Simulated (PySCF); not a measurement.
These compounds are isomers of formula C7H9O2P.

A. SMILES C=CC1=C(C)[P@]1(=O)C(C)=O
B. `InChI=1S/C7H9O2P/c1-6-5-10(6,8)7-2-3-9-4-7/h2-4,6H,5H2,1H3/t6-,10+/m1/s1`
C. `C1=C([P@@](C)(=O)O)C=CC=C1`

Spectrum 1. ¹H NMR (500 MHz, computed): δ 7.98 (m, 2H), 7.58 (m, 1H), 7.55 (m, 2H), 2.42 (br s, 1H), 1.42 (m, 3H). ¹³C{¹H} NMR (computed): δ 140.0 (C), 137.6 (CH), 137.5 (CH), 133.7 (CH), 18.3 (CH3).

Spectrum 2. ¹H NMR (500 MHz, computed): δ 7.94 (m, 1H), 7.47 (m, 1H), 6.05 (m, 1H), 1.54 (m, 3H), 1.35 (m, 1H), 1.33 (m, 1H), 1.22 (m, 1H). ¹³C{¹H} NMR (computed): δ 158.0 (CH), 148.7 (CH), 120.4 (C), 113.2 (CH), 20.4 (CH), 19.4 (CH2), 13.9 (CH3).

Spectrum 3. ¹H NMR (500 MHz, computed): δ 6.67 (m, 1H), 6.00 (m, 1H), 5.90 (m, 1H), 2.85 (m, 3H), 2.20 (m, 3H). ¹³C{¹H} NMR (computed): δ 221.5 (C), 156.9 (C), 153.5 (C), 138.4 (CH2), 129.5 (CH), 37.5 (CH3), 14.1 (CH3).

Computational details: NMR shieldings at PBE0/pcSseg-1/GIAO, geometry: PBE0-D3(BJ)/def2-SVP, in PySCF 2.14.0 with density-fitted response routines (in vacuum, non-relativistic Hamiltonian, equivalent nuclei averaged, a single conformation).

Shifts are taken against calculated references (same method and geometry level): ¹H (σref 31.27), ¹³C (σref 184.41) vs TMS. Splittings of carbon signals by F and P are missing where no couplings were computed. Where no couplings were computed, multiplicities follow the n + 1 count of equivalent neighbours, and m marks all less simple cases (inequivalent or close neighbours, rings, F or P nearby). Shifts are as computed. Against solution values, carbons near 30 ppm lie about +2 ppm off and those near 130 ppm about +5 ppm. Of 1309 compounds with measured shifts, 239 miss one by over three times the rms of a fit or turn the order of signals round; such compounds aren't used in these exercises. OH and NH positions are gas-phase values without hydrogen bonding to other molecules.

Q: Match each spectrum to its structure.

A: 1–C, 2–B, 3–A.

- Spectrum 1 (C): 5 ¹³C signals; δC 137.6 is an aromatic CH; δC 137.5 is an aromatic CH.
- Spectrum 2 (B): 7 ¹³C signals; δC 20.4 is a three-membered-ring carbon; δC 19.4 is a three-membered-ring carbon.
- Spectrum 3 (A): 7 ¹³C signals; δC 156.9 is a fully substituted alkene carbon; δC 153.5 is a fully substituted alkene carbon.

Cost: 3 timed runs behind this (PBE0/pcSseg-1 NMR shielding; inputs of 19 atoms) took 49 to 81 s of wall time each, on one thread of various Arm Neoverse processors. The hosts were shared with other jobs, which can slow a run.
